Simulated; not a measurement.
Reactions of CH$_{4}$ClFOSn (`[CH3][Sn]([OH])([F])[Cl]`).

Calculated with an electronic-structure code (gas phase, PBE0-D4/def2-TZVP geometries, no zero-point term in ΔE). CCSD(T)/CBS adds triple-zeta CCSD(T) − MP2 to the extrapolated MP2 energy (def2 sets, frozen cores). This one scheme is used for every species, atoms too. Functionals use def2-TZVPP. No spin–orbit coupling; open shells (•) take unrestricted orbitals. Spin–orbit coupling would lower the free atoms: a little for F. Elements past krypton have def2 core potentials. For Br, Cd, Se, Sn outer-core shells are correlated without core-valence functions, so the limit isn't a true one: a few kJ/mol of doubt a bond, and 10 to 20 or more in all where bonds break to atoms. Scalar relativity is left out up to krypton. Each species was taken in one conformer, which may not be the lowest.

```
                                                                                 reaction  B2PLYP (kcal/mol)  CCSD(T)/CBS(def2) (kcal/mol)
                                 `[CH3][Sn]([OH])([F])[Cl]` → F• + `[CH3][Sn]([OH])[Cl]`•              114.5                         120.9
                       `[CH3][Sn]([OH])([F])[Cl]` + H₂O → `[OH][Sn]([OH])([F])[Cl]` + CH₄               -5.0                          -3.2
                                       `[CH3][Sn]([OH])([F])[Cl]` → `[F][Sn][Cl]` + CH₃OH               15.1                          21.8
`[CH3][Sn]([OH])([F])[Cl]` + `[Br][Cd][Br]` → `[OH][Sn]([F])([Cl])[Br]` + `[CH3][Cd][Br]`               14.9                          16.2
                     `[CH3][Sn]([OH])([F])[Cl]` + HCl → `[CH3][Sn]([OH])([Cl])[Cl]` + H–F               -6.7                          -8.5
                                     `[CH3][Sn]([OH])([F])[Cl]` → `[OH][SnH]([F])[CH2]Cl`               44.9                          44.9
                     `[CH3][Sn]([OH])([F])[Cl]` + CH₄ → `[CH3][Sn]([CH3])([F])[Cl]` + H₂O               10.7                           8.4
   `[CH3][Sn]([OH])([F])[Cl]` + `N[SiH](O)Cl` → `[OH][Sn]([OH])([F])[Cl]` + `C[SiH](N)Cl`               22.2                          22.1
                                        `[CH3][Sn]([OH])([F])[Cl]` → `C[O][SnH]([F])[Cl]`               24.5                          25.8
                `[CH3][Sn]([OH])([F])[Cl]` + `C[SeH]` → `C[Se][Sn]([CH3])([F])[Cl]` + H₂O              -11.9                         -14.8
```

Largest T1 diagnostic: 0.016, for `[CH3][Sn]([OH])[Cl]`•.

Wall-clock times of runs on species here (2 to 12 atoms): PBE0-D4/def2-TZVPP single point (20 runs), 0.15 to 18 s each on 2 to 4 threads, plus one NVIDIA H100 GPU for one of the runs; PBE0-D4/def2-TZVP relaxation (20 runs), 0.65 s to 3.7 min each on 2 to 4 threads, plus one NVIDIA H100 GPU for 3 of the runs; CCSD(T)/def2-TZVPP single point (20 runs), 0.25 s to 6 min each on 2 to 4 threads, plus one NVIDIA H100 GPU for 3 of the runs; PBE0-D4/def2-TZVP vibrational analysis (18 runs), 0.8 s to 2.9 min each on 2 to 4 threads, plus one NVIDIA H100 GPU for one of the runs. They ran on various AMD EPYC and Arm Neoverse processors (where recorded). Some hosts and some GPUs were shared with other jobs. The program was a development build.
